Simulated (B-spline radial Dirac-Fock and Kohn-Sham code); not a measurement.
## Binding energies of At⁸⁺

System: At⁸⁺, 1s2 2s2 2p6 3s2 3p6 3d10 4s2 4p6 4d10 4f14 5s2 5p6 5d9; nuclear rms radius 5.5391 fm (A = 210).

These are calculated numbers from a radial B-spline solver; the model is Dirac-Fock ΔSCF + Breit + QED. Correlation energy is missing from these numbers. Energies are counted from the vacuum level. Subshells whose hole state is unreliable or did not converge are left out.

All terms are in eV, carry their sign (relaxation lowers the binding energy) and add up to the binding energy; ⟨r⟩ is the mean radius of the orbital in the initial state.

| subshell | −ε (Koopmans) | relaxation | Gaunt | retardation | self-energy | vacuum polarisation | binding energy | ⟨r⟩ (bohr) |
| --- | --- | --- | --- | --- | --- | --- | --- | --- |
| K (1s) | 96495.4 | -94.07 | -403.30 | 38.26 | -249.54 | 55.88 | 95842.6 | 0.015 |
| L1 (2s) | 17739.0 | -55.01 | -46.95 | 3.51 | -38.75 | 8.26 | 17610.1 | 0.064 |
| L2 (2p1/2) | 17032.9 | -60.26 | -79.97 | 8.09 | -2.04 | 0.70 | 16899.5 | 0.052 |
| L3 (2p3/2) | 14429.2 | -55.55 | -52.57 | 11.96 | -3.36 | -0.26 | 14329.4 | 0.061 |
| M1 (3s) | 4485.9 | -29.40 | -8.89 | 0.63 | -9.07 | 1.90 | 4441.1 | 0.165 |
| M2 (3p1/2) | 4168.0 | -30.77 | -15.40 | 1.31 | -0.69 | 0.18 | 4122.6 | 0.156 |
| M3 (3p3/2) | 3574.0 | -28.19 | -9.70 | 2.34 | -0.87 | -0.08 | 3537.5 | 0.173 |
| M4 (3d3/2) | 3062.1 | -31.53 | -6.82 | 0.64 | 0.60 | -0.09 | 3024.9 | 0.150 |
| N1 (4s) | 1180.8 | -11.15 | -1.92 | 0.13 | -2.33 | 0.49 | 1166.0 | 0.363 |
| N2 (4p1/2) | 1040.4 | -11.19 | -3.41 | 0.28 | -0.14 | 0.04 | 1026.0 | 0.363 |
| N3 (4p3/2) | 890.1 | -9.79 | -1.93 | 0.53 | -0.19 | -0.02 | 878.7 | 0.397 |
| N4 (4d3/2) | 662.3 | -9.81 | -1.01 | 0.08 | 0.16 | -0.02 | 651.7 | 0.399 |
| N6 (4f5/2) | 335.6 | -9.72 | 0.17 | -0.07 | 0.13 | -0.02 | 326.1 | 0.413 |
| N7 (4f7/2) | 328.9 | -9.49 | 0.38 | -0.07 | 0.10 | -0.02 | 319.8 | 0.418 |
| O1 (5s) | 318.4 | -2.22 | -0.37 | 0.02 | -0.52 | 0.11 | 315.5 | 0.793 |
| O2 (5p1/2) | 265.7 | -2.01 | -0.63 | 0.05 | -0.02 | 0.01 | 263.1 | 0.834 |
| O3 (5p3/2) | 234.4 | -1.59 | -0.32 | 0.10 | -0.03 | -0.01 | 232.5 | 0.908 |
| O4,5 (5d) | 152.9 | -1.11 | -0.05 | 0.01 | 0.02 | 0.00 | 151.8 | 1.071 |

For the deepest level, K (1s), the Breit terms make up -0.381 % of the binding energy, QED -0.202 % and orbital relaxation -0.098 %.

Spin-orbit splittings: 2p 2570.1 eV, 3p 585.1 eV, 4p 147.3 eV, 4f 6.28 eV, 5p 30.59 eV.

Going to the tabulated ground configuration of the next ion removes an electron from O4,5 (5d), computed at 151.8 eV. NIST lists 149 ± 2.2 eV as the ionisation energy of this species (theoretical), -2.82 eV from the computed value. Where a p, d or f shell is open in either ion the computed value averages over both j values and all terms, while the table refers to the lowest levels; that difference holds spin-orbit splitting (largest in heavy or highly charged ions), term energies where several electrons share open shells, and correlation, and it can reach 10 % or more.
